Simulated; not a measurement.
Gas-phase electronic energies from the program, PBE0-D4/def2-TZVP geometries. CCSD(T)/CBS adds triple-zeta CCSD(T) − MP2 to the extrapolated MP2 energy (def2 sets, frozen cores). Functionals use def2-TZVPP. B3LYP here is the variant with VWN-RPA as its local correlation; programs differ in this. One conformer a species, not always the lowest. Close contacts that the SMILES don't draw, and that count in the energies: S···B 2.14 Å in `BCSBO`.

Reaction (redistribution): `C[SiH2][NH][AlH2]` + `BCSBO` → `BC[SiH2][NH][AlH2]` + `CSBO`

```json
{"level": "B3LYP", "ΔE (kJ/mol)": "2.8"}
{"level": "HF/def2-QZVPP", "ΔE (kJ/mol)": "-21.5"}
```

(1) What does CCSD(T)/CBS give? (Estimate.)

Largest T1 diagnostic among the species: 0.014.

## Answers

(1) Computed: +12.3 kJ/mol. The listed levels differ from it by -9.5, -33.8 kJ/mol.

In def2-TZVPP, CCSD(T) changes the Hartree–Fock value by +33.4 kJ/mol (the triples alone add +6.4 kJ/mol) and MP2 changes it by +38.3 kJ/mol. From PBE to PBE0 (25 % exact exchange), in def2-TZVPP and without D4, ΔE moves by −4.6 kJ/mol. The D4 term adds +4.6 kJ/mol with B3LYP and +2.2 kJ/mol with PBE0; it sums over pairs of atoms, weighted by their polarisabilities, and B3LYP, whose exchange is more repulsive, gets the larger term.

CCSD(T)/CBS has its own doubt, a few kJ/mol and more with outer-core shells, so smaller differences from it don't rank the levels.

Wall times of runs on species here (9 to 14 atoms): PBE0-D4/def2-TZVPP single point (4 runs), 2.1 to 4.2 s each on 2 to 4 threads; MP2/def2-QZVPP single point (4 runs), 16 to 31 s each on 2 to 4 threads; CCSD(T)/def2-TZVPP single point (4 runs), 57 s to 13 min each on 2 to 4 threads; PBE0-D4/def2-TZVP vibrational analysis, 1.7 min on 2 threads. They ran on Arm Neoverse V1 or Arm Neoverse V2. The hosts were shared with other jobs. The program was a development build.
